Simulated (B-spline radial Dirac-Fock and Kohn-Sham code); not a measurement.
## Binding energies of Mt¹⁰⁵⁺

System: Mt¹⁰⁵⁺, [He] 2s2 (predicted ground configuration); nuclear rms radius 6.0196 fm (A = 277).

Method: Dirac-Fock energy differences between relaxed states, corrected for Breit and QED terms. Computed with a B-spline atomic structure program. Electron correlation is not included. Energies are counted from the vacuum level.

All terms are in eV, carry their sign (relaxation lowers the binding energy) and add up to the binding energy; ⟨r⟩ is the mean radius of the orbital in the initial state.

| subshell | −ε (Koopmans) | relaxation | Gaunt | retardation | QED | binding energy | ⟨r⟩ (bohr) |
| --- | --- | --- | --- | --- | --- | --- | --- |
| K (1s) | 195800.0 | -9.48 | -675.60 | 8.28 | -484.83 | 194638.4 | 0.010 |
| L1 (2s) | 50482.4 | -0.58 | -92.86 | 8.33 | -97.41 | 50299.9 | 0.041 |

For the deepest level, K (1s), the Breit terms make up -0.343 % of the binding energy, QED -0.249 % and orbital relaxation -0.005 %.
